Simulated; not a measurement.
`N=[CH][AlH][F]` + `C=[CH][AlH][CH3]` → `C=[CH][AlH][F]` + `[CH3][AlH][CH]=N`  (redistribution)

Calculated with an electronic-structure code (gas phase, PBE0-D4/def2-TZVP geometries, no zero-point term in ΔE). CCSD(T)/CBS adds triple-zeta CCSD(T) − MP2 to the extrapolated MP2 energy (def2 sets, frozen cores). DFT in def2-TZVPP. B3LYP here is the variant with VWN-RPA as its local correlation; programs differ in this. One conformer a species, not always the lowest.

```
    level  ΔE (kcal/mol)
revPBE-D4           -0.8
    B3LYP           -1.7
```

What does CCSD(T)/CBS give? (Best estimate.)

The program gave: -1.5 kcal/mol. The listed levels differ from it by 0.7, -0.2 kcal/mol.

Largest T1 diagnostic among the species: 0.013.

Leaving LDA and LC-ωPBE aside and taking each functional with its dispersion term where it has one, the values, not all of them listed here, spread over 0.9 kcal/mol, from BHLYP-D4 to revPBE-D4. In def2-TZVPP, CCSD(T) changes the Hartree–Fock value by +0.8 kcal/mol (the triples alone add +0.2 kcal/mol) and MP2 changes it by +0.8 kcal/mol.

CCSD(T)/CBS has its own doubt, a few kJ/mol and more with outer-core shells, so smaller differences from it don't rank the levels.

Wall-clock times of runs on species here (7 to 11 atoms): revPBE-D4/def2-TZVPP single point (4 runs), 1.1 to 2.9 s each; PBE0-D4/def2-TZVP vibrational analysis (4 runs), 58 s to 2.9 min each. They ran on 2 threads of Arm Neoverse V2 or Intel Xeon at 2.5 GHz (where recorded). Some hosts were shared, and the program was a development build.
